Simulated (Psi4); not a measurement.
ClLi (SMILES [Li][Cl]), singlet, at a GFN2-xTB geometry (such geometries of metal compounds can be far from the true shape).

Input for Psi4:
```
memory 2 GB

molecule mol {
0 1
Li   -0.000000   -0.000000   -1.663114
Cl    0.000000    0.000000    0.293491
}

set {
  basis def2-svp
  reference rks
}

energy('revpbe')
print_variables()
```

Q: Estimate the total energy that REVPBE/def2-SVP returns for this input.

A: -467.5516 Eh
